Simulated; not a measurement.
Reactions of `[SiH3][NH][GeH3]`.

Isolated molecules relaxed with PBE0-D4/def2-TZVP; ΔE leaves out vibrations. CCSD(T)/CBS adds triple-zeta CCSD(T) − MP2 to the extrapolated MP2 energy (def2 sets, frozen cores). This one scheme is used for every species, atoms too. No spin–orbit coupling; open shells (•) take unrestricted orbitals. Spin–orbit coupling would lower the free atoms: a little for Si; clearly for Ge. def2 core potentials past Kr. For Ge, Sb outer-core shells are correlated without core-valence functions, so the limit isn't a true one: a few kJ/mol of doubt a bond, and 10 to 20 or more in all where bonds break to atoms. Scalar relativity is left out up to krypton. One conformer a species, not always the lowest.

**Question.** Order these by ΔE at CCSD(T)/CBS, lowest first. (An estimate is asked.)
A. `[SiH3][NH][GeH3]` + `[CH3][Al]([OH])[F]` → `[CH3][Al]([F])[O][GeH3]` + `N[SiH3]`
B. `[SiH3][NH][GeH3]` → `[GeH3]`• + `[NH][SiH3]`•
C. `[SiH3][NH][GeH3]` + `[OH][SbH2]` → `[SiH3][O][SbH2]` + `[NH2][GeH3]`
D. `[SiH3][NH][GeH3]` → `N[SiH3]` + `[GeH2]`
E. `[SiH3][NH][GeH3]` → Ge• + 7 H• + N• + Si•
F. `[SiH3][NH][GeH3]` + `C=N` → `C=[N][GeH3]` + `N[SiH3]`

**Answer.** C (-43.3 kJ/mol), A (-24.2 kJ/mol), F (+12.3 kJ/mol), D (+179.0 kJ/mol), B (+409.5 kJ/mol), E (+2953.8 kJ/mol).

Largest T1 diagnostic: 0.015, for `[NH][SiH3]`•.

Wall-clock times of runs on species here (3 to 11 atoms): PBE0-D4/def2-TZVP relaxation (12 runs), 2.7 s to 2.4 min each; PBE0-D4/def2-TZVP vibrational analysis (11 runs), 3 s to 2.2 min each. They ran on 2 to 4 threads of various Arm Neoverse and Intel Xeon processors (where recorded). Some hosts were shared with other jobs. The program was a development build.
